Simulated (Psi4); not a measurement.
The Psi4 input:
```
memory 2 GB

molecule {
0 2
  B     0.00000000    0.00000000    0.00000000
}

set basis 6-31g**
set reference uks
set scf_type pk
set puream true
set d_convergence 1e-8
set dft_radial_points 99
set dft_spherical_points 590

energy('b3lyp')
print_variables()
```

What does this run give for the total energy, <S^2>, dipole moment, number of basis functions?


The total energy is -24.653835 Ha. The <S^2> is 0.752, the dipole moment is 0.00 D and the number of basis functions is 14.

These values belong to the state on which the SCF converged, which isn't shown to be the lowest.
